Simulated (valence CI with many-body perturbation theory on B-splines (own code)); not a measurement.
**Questions on Mt76+**

Calculated by configuration interaction combined with many-body perturbation theory (CI+MBPT): five valence electrons over a frozen Dirac-Fock core [Ar] 3d10, radial functions for each j: 9 s, 9 p, 8 d, 6 f, 3 g, 1 h, with the one-electron correlation potential Σ1 (screened to all orders), the two-electron term Σ2, the three-electron term Σ3, Breit, model QED; selected single and double excitations, second order for the rest, scaled by the run's own slope (own B-spline code, finite nucleus).

No measured spectrum was set against this ion. As an estimate, large intervals hold to a few tenths of a per cent, small ones and those within an open d or f shell to about a per cent. Among the levels kept, up to 720 cm⁻¹ of a level comes from second order outside the variational space, and about a tenth of that is noise between levels of different J, which matters for small intervals.

Levels are named by their leading jj configuration (3d3/2^4 stands for four electrons in 3d with j = 3/2), which in mixed levels can hold well under half, so a name can repeat and another be missing.

Rates and lifetimes use the calculated energies. Strong lines usually hold to 10 to 20 %, long lifetimes can be off by a factor of two.

Task: What is the ground level?

Result: (4s^2 4p1/2^2 4p3/2) J=3/2, composition 49 % 4s²4p³ ²P° + 28 % 4s²4p³ ²D° + 23 % 4s²4p³ ⁴S°, g = 1.326.

Task: What are the static dipole polarisabilities of the lowest levels?

Result: (4s^2 4p1/2^2 4p3/2) J=3/2 0.00360 (tensor 0.00012) bohr³, of which the core gives 0.000308.

Task: Among levels below 1362.1 eV, which E1 lines absorb most strongly from the ground level?

Result: to (4s^2 4p1/2 4p3/2 4d3/2) J=5/2 at 1.111 nm, f = 0.946; to (4s^2 4p1/2 4p3/2 4d3/2) J=3/2 at 1.106 nm, f = 0.935; to (4s 4p1/2^2 4p3/2^2) J=3/2 at 1.205 nm, f = 0.394.

Task: What is the ionisation energy?

Result: 6128.7 eV; NIST lists 6130 ± 110 eV (theoretical).

Task: How well does LS coupling describe the low levels?

Result: Among the lowest 20 levels the leading LS term, summed over configurations, holds 55 % on average. For single configurations the figures are 54 % in LS and 98 % in jj coupling. Terms mix most in the J = 5/2 level at 448.7 eV, where the leading one holds 36 %.

Task: Where does the other parity begin?

Result: At (4s^2 4p1/2^2 4d3/2) J=3/2, 286.6 eV.

Task: Name the longest-lived excited levels whose lifetime is computed, and their main decay.

Result: (4s^2 4p1/2 4p3/2 4d5/2) J=9/2 at 1239.2 eV lives 851 ps, mostly by E2 to (4s^2 4p1/2^2 4d5/2) J=5/2; (4s^2 4p1/2 4p3/2^2) J=1/2 at 817.2 eV lives 328 ps, mostly by M1 to (4s^2 4p1/2^2 4p3/2) J=3/2; (4s^2 4p1/2 4p3/2^2) J=3/2 at 796.6 eV lives 224 ps, mostly by M1 to (4s^2 4p1/2^2 4p3/2) J=3/2.

Cost: the calculation behind this needed 67 s of wall time on one thread of Arm Neoverse V1. The host was shared, so the time is rough.
